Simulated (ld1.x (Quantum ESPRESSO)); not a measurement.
## LDA (PZ) ultrasoft dataset for As, scalar-relativistic all-electron reference.

Input for ld1.x (Quantum ESPRESSO) 7.5:

```
&input
   title='As', zed=33., rel=1, dft='PZ', iswitch=3,
   config='[Ar] 3d10 4s2 4p3',
   nld=3, rlderiv=1.65, eminld=-5.0, emaxld=5.0, deld=0.02
 /
 &inputp
   pseudotype=3, tm=.true., lloc=-1, rcloc=1.30,
   nlcc=.false.,
   which_augfun='PSQ', rmatch_augfun=0.95,
   file_pseudopw='As.UPF', file_wfcaegen='ae.wfc', file_wfcncgen='nc.wfc', file_beta='beta', file_chi='chi', file_wfcusgen='us.wfc'
 /
6
4S  1  0   2.00   0.00  1.15  1.25  0.0
4S  1  0   0.00   3.05  1.15  1.25  0.0
4P  2  1   3.00   0.00  1.25  1.50  0.0
4P  2  1   0.00  -0.05  1.25  1.50  0.0
3D  3  2  10.00   0.00  1.05  1.40  0.0
3D  3  2   0.00  -2.40  1.05  1.40  0.0
 &test
   configts(1)='3d10 4s2 4p3'
 /
```

Command:

```bash
ld1.x < As.in > As.out
```

Output (shortened: banner, matrices, multipoles, cross overlaps and the repeated all-electron block are left out):

```
[... start of the log left out ...]

      Local pseudo, rcloc= 1.289 Estimated cut-off energy=    14.79 Ry
      Wfc-us  4S rcutus= 1.257  Estimated cut-off energy=    75.20 Ry
      Wfc-us  4S rcutus= 1.257  Estimated cut-off energy=    30.04 Ry
      Wfc-us  4P rcutus= 1.497  Estimated cut-off energy=    31.63 Ry
      Wfc-us  4P rcutus= 1.497  Estimated cut-off energy=    32.01 Ry
      Wfc-us  3D rcutus= 1.389  Estimated cut-off energy=    62.45 Ry
      Wfc-us  3D rcutus= 1.389  Estimated cut-off energy=   158.86 Ry

     Q pseudized with Bessel functions
     Expected ecutrho=     435.5853 due to l1=  2   l2=  2

       Warning: n=1, l=0 expected 0 nodes, found 1
       Setting wfc to zero for this iteration
       (This warning will only be printed once per wavefunction)

       Zero norm: self consistency problem; state:  2 (l=  0, j=0.0)

     ------------------- End of pseudopotential generation -------------------

     Computing logarithmic derivative in   1.64421
       Zero norm: self consistency problem; state:  2 (l=  0, j=0.0)

       Warning: n=3, l=2 expected 0 nodes, found 2
       Setting wfc to zero for this iteration
       (This warning will only be printed once per wavefunction)

       Zero norm: self consistency problem; state:  1 (l=  2, j=0.0)
       Zero norm: self consistency problem; state:  2 (l=  0, j=0.0)

 %%%%%%%%%%%%%%%%%%%%%%%%%%%%%%%%%%%%%%%%%%%%%%%%%%%%%%%%%%%%%%%%%%%%%%%%%%%%%%
     Error in routine chargeps (1):
     negative rho
 %%%%%%%%%%%%%%%%%%%%%%%%%%%%%%%%%%%%%%%%%%%%%%%%%%%%%%%%%%%%%%%%%%%%%%%%%%%%%%

     stopping ...
```

The run stopped because the pseudo-density turned negative during the self-consistent test, most likely because a state had been found with a wrong node count and its wave set to zero before.

The run took about 0.48 s on one core of a shared server CPU.
